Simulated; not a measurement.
H3BN, SMILES `B[NH+]` (lower singlet) (charge 1, multiplicity 1). In the geometry below the two hydrogens on boron have closed up into a stretched H2 unit, so the structure is a side-on H2 complex of linear BNH+ rather than the boryl cation that the SMILES draws. This singlet lies 1.12 eV below the relaxed triplet at the level frozen-core CCSD(T)/cc-pVTZ.

Cartesian coordinates (Å):
```xyz
5

B     -0.1991     0.0058    -0.0044
N      1.0141    -0.0302     0.0225
H     -1.4032     0.4982    -0.0594
H     -1.4318    -0.4136    -0.0035
H      2.0200    -0.0601     0.0448
```
Charge +1, spin multiplicity 1.

The restricted HF start is unstable towards unrestricted orbitals.

**Question.** Give the natural occupations of the active orbitals, the CASSCF energy and the corrected energy for the program with frozen-core fic-MRCISD+Q@CASSCF(2e,2o)/cc-pVTZ // PBE0-D3(BJ)/def2-TZVP.

**Answer.** 
* **natural occupations**: 1.90, 0.10
* **CASSCF energy**: -80.5244 Ha
* **corrected energy**: -80.8337 Ha
* **weight of the reference**: 0.912
